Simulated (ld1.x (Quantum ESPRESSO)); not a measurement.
# Configuration tests for indium (PAW)

ld1.x (Quantum ESPRESSO) 7.5 input, shortened:

```
&input
   title='In', zed=49., rel=1, dft='PBE', iswitch=3,
   config='[Kr] 4d10 5s2 5p1'
 /
 &inputp
   pseudotype=3, lpaw=.true., tm=.true., lloc=-1, rcloc=1.00,
   nlcc=.true., new_core_ps=.true., rcore=0.90,
   which_augfun='BG', rmatch_augfun=0.95
 /
6
4S  1  0   2.00   0.00  1.10  1.20  0.0
5S  2  0   2.00   0.00  1.10  1.20  0.0
4P  2  1   6.00   0.00  1.30  1.70  0.0
5P  3  1   1.00   0.00  1.30  1.70  0.0
4D  3  2  10.00   0.00  1.40  1.85  0.0
4D  3  2   0.00  -0.85  1.40  1.85  0.0
 &test
   configts(1)='4s2 4p6 4d10 5s2 5p1'
 /
```

Energies are relative to the spin-unpolarised reference configuration 4s2 4p6 4d10 5s2 5p1; without spin polarisation the order of configurations can differ from experiment. Not all tests gave a result: test run stopped at test 5 of 7 (negative rho). The frozen-core shift is the all-electron ΔE with the core orbitals held at their reference shape minus the fully relaxed ΔE.

Its overlap operator is not positive definite in a basis up to 400 Ry (lowest eigenvalue p -0.37), so the file is unfit for use: the generalised eigenproblem breaks down once the basis is large enough, and its test numbers describe a broken file.

| valence configuration | charge | ΔE all-electron (eV) | error AE − PS (meV) | frozen-core shift (meV) |
| --- | --- | --- | --- | --- |
| 4s2 4p6 4d10 5s2 5p0 | +1 | 5.363 | -64 | +1.2 |
| 4s2 4p6 4d10 5s1 5p0 | +2 | 24.598 | +204 | +4.1 |
| 4s2 4p6 4d10 5s0 5p0 | +3 | 52.918 | +249 | +8.1 |
| 4s2 4p6 4d10 5s1 5p1 | +1 | 11.956 | +0.4 | +1.7 |

Note: ghost state, extra bound levels that the all-electron valence spectrum of the same l lacks: d at -57.1 eV (p not tested). A true bound ghost makes a file unfit for plane-wave use.

The calculation behind this took 4.5 s of wall time on one thread (processor not recorded).
